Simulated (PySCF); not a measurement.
Spectra and structures to be paired. Theory: TDDFT PBE0/def2-SVPD, vertical, gas phase, core orbitals frozen in the response (PySCF). Geometries: GFN2-xTB; one conformer of each isolated species. Triplets are in the Tamm–Dancoff approximation.

A. `[H]/N=C/[C@@H]1[C@H]2CCC[C@@H]12`
B. `C[C@@H]1CC[C@@H](C#N)C1`
C. `C=N[C@H]1CCCC1=C`
D. `O=[PH](O)O`
E. `O=C(F)C1CCCC1`

Lowest singlet levels (six at most, fewer where fewer were computed) with oscillator strengths:

1. 233 nm (f 0.001); 182 nm (f 0.179); 180 nm (f 0.003); 176 nm (f 0.249); 170 nm (f 0.004); 167 nm (f 0.005); T1 4.48 eV
2. 256 nm (f 0.001); 213 nm (f 0.043); 202 nm (f 0.042); 185 nm (f 0.084); 181 nm (f 0.011); 175 nm (f 0.092); T1 4.00 eV
3. 156 nm (f 0.026); 152 nm (f 0.031); 146 nm (f 0.013); 144 nm (f 0.024); 143 nm (f 0.029); 140 nm (f 0.003); T1 7.79 eV
4. 205 nm (f 0.002); 159 nm (f 0.001); 154 nm (f 0.001); 153 nm (f 0.003); 150 nm (f 0.003); 150 nm (f 0.005); T1 5.45 eV
5. 160 nm (f 0.002); 154 nm (f 0.004); 153 nm (f 0.011); 146 nm (f 0.018); 145 nm (f 0.010); 142 nm (f 0.011); T1 6.45 eV

Question: Match each spectrum to its molecule.

Answer: 1 = A, 2 = C, 3 = D, 4 = E, 5 = B.
- A: S1 at 5.32 eV, HOMO→LUMO (97%); Löwdin shares by element: HOMO nitrogen 58%, carbon 15% or more, hydrogen 13% or more; LUMO carbon 41% or more, nitrogen 35%, hydrogen 6% or more (atoms not listed hold the other 17%); HOMO -7.27 and LUMO 0.04 eV; point group Cs.
- B: S1 at 7.74 eV, HOMO→LUMO (38%), HOMO→LUMO+4 (15%), HOMO→LUMO+1 (9%); Löwdin shares by element: HOMO carbon 39% or more, nitrogen 33% (atoms not listed hold the other 28%); LUMO hydrogen 20% or more, carbon 19% or more (atoms not listed hold the other 61%); HOMO -9.01 and LUMO 0.31 eV.
- C: S1 at 4.85 eV, HOMO→LUMO (55%), HOMO-1→LUMO (36%); Löwdin shares by element: HOMO carbon 50% or more, nitrogen 23% (atoms not listed hold the other 28%); LUMO carbon 44% or more, nitrogen 28% (atoms not listed hold the other 28%); HOMO -6.98 and LUMO -0.40 eV.
- D: S1 at 7.97 eV, HOMO→LUMO (98%); Löwdin shares by element: HOMO oxygen 90%, phosphorus 8%; LUMO oxygen 45% or more, phosphorus 17%, hydrogen 13% or more (atoms not listed hold the other 25%); HOMO -9.05 and LUMO 0.26 eV; point group Cs.
- E: S1 at 6.06 eV, HOMO→LUMO (92%); Löwdin shares by element: HOMO oxygen 56%, carbon 18% or more, fluorine 9% (atoms not listed hold the other 18%); LUMO carbon 44% or more, oxygen 31%, fluorine 8% (atoms not listed hold the other 17%); HOMO -8.88 and LUMO -0.52 eV.

Run times: 5 timed runs behind this (TDDFT PBE0/def2-SVPD; inputs of 7 to 19 atoms) needed 4.2 to 64 s of wall time each (median 48 s), on one thread of various Arm Neoverse and Intel Xeon processors. The hosts were shared, so the times are rough.
